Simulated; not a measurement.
Results of a calculation; reference values are marked as such.
No5+, configuration [Rn] 5f11. Code: a radial shooting solver on a logarithmic mesh with Libxc functionals. Model: non-relativistic Kohn-Sham, LDA (Slater exchange, Perdew-Wang correlation), spin-unpolarised, spherical densities, point nucleus; relativity is left out, which matters for an element this heavy.

Normalised radial functions P(r) = r R(r), r in bohr:

r,5d,6p
0.000568,0.0000,0.0004
0.000656,0.0000,0.0005
0.0007637,0.0000,0.0007
0.000882,0.0000,0.0009
0.001019,0.0000,0.0012
0.001176,0.0000,0.0015
0.001359,0.0000,0.0020
0.001582,0.0001,0.0027
0.001827,0.0001,0.0036
0.002109,0.0002,0.0047
0.002436,0.0002,0.0062
0.002813,0.0004,0.0081
0.003249,0.0006,0.0105
0.003783,0.0009,0.0139
0.004368,0.0013,0.0180
0.005045,0.0020,0.0231
0.005827,0.0030,0.0296
0.006729,0.0045,0.0376
0.007834,0.0069,0.0481
0.009047,0.0101,0.0601
0.01045,0.0149,0.0744
0.01207,0.0217,0.0908
0.01394,0.0314,0.1092
0.01622,0.0459,0.1301
0.01874,0.0649,0.1501
0.02164,0.0907,0.1686
0.02499,0.1247,0.1829
0.02886,0.1686,0.1899
0.0336,0.2265,0.1849
0.0388,0.2922,0.1643
0.04481,0.3660,0.1250
0.05175,0.4428,0.0658
0.05976,0.5132,-0.0109
0.06902,0.5637,-0.0975
0.08035,0.5761,-0.1850
0.0928,0.5296,-0.2449
0.1072,0.4107,-0.2619
0.1238,0.2144,-0.2203
0.1429,-0.0471,-0.1160
0.1664,-0.3556,0.0454
0.1922,-0.6190,0.2091
0.2219,-0.7841,0.3314
0.2563,-0.7887,0.3619
0.296,-0.5993,0.2718
0.3446,-0.2045,0.0574
0.398,0.2847,-0.2010
0.4596,0.7799,-0.4254
0.5308,1.1703,-0.5289
0.613,1.3760,-0.4589
0.7137,1.3688,-0.2026
0.8242,1.1896,0.1489
0.9519,0.9179,0.5133
1.099,0.6315,0.8031
1.27,0.3868,0.9611
1.466,0.2096,0.9716
1.707,0.0950,0.8490
1.971,0.0385,0.6574
2.277,0.0132,0.4488
2.629,0.0037,0.2678
3.036,0.0008,0.1379
3.535,0.0001,0.0572
4.082,0.0000,0.0205
4.715,0.0000,0.0059

5d: eigenvalue -221.69 eV, 2 radial nodes at r = 0.140, 0.367 bohr, <r> = 0.714 bohr, 90 % of the charge inside 1.03 bohr. 6p: eigenvalue -80.769 eV, 4 radial nodes at r = 0.0586, 0.160, 0.356, 0.778 bohr, <r> = 1.51 bohr, 90 % of the charge inside 2.14 bohr.

The run behind this needed 0.13 s (wall time) on one thread (processor not recorded).
